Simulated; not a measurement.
Te2+, 50 electrons, occupied as [Kr] 4d10 5s2 5p2 (the NIST ground configuration).

All-electron calculation, non-relativistic Kohn-Sham, PBEsol, spin-unpolarised, spherical densities, point nucleus; relativity is left out, which matters for an element this heavy. Program: a radial shooting solver on a logarithmic mesh with Libxc functionals.

Energy parts (hartree):
total: -6610.05618
kinetic: 6607.36595
electron-nucleus: -15667.95803
Hartree: 2618.01134
exchange-correlation: -167.47545

Orbitals (lengths in bohr, moments of r in powers of bohr; <r^-3> diverges for s and p1/2; r(90%) holds 90 % of the orbital's charge):
| orbital | occ. | eigenvalue (hartree) | <r^-3> | r(90%) |
|---|---|---|---|---|
| 1s | 2 | -1117.218 | - | 0.0520 |
| 2s | 2 | -167.8097 | - | 0.194 |
| 2p | 6 | -157.5348 | 4600 | 0.174 |
| 3s | 2 | -33.87238 | - | 0.493 |
| 3p | 6 | -29.57719 | 853.6 | 0.489 |
| 3d | 10 | -21.59203 | 138.0 | 0.466 |
| 4s | 2 | -6.28935 | - | 1.15 |
| 4p | 6 | -4.81058 | 162.6 | 1.22 |
| 4d | 10 | -2.31022 | 19.51 | 1.47 |
| 5s | 2 | -1.15143 | - | 2.95 |
| 5p | 2 | -0.81934 | 18.29 | 3.43 |

The highest occupied level is 5p at -22.295 eV. Virial ratio -V/T = 2.00041.

Cost: the run behind this took 0.1 s of wall time on one thread (processor not recorded).
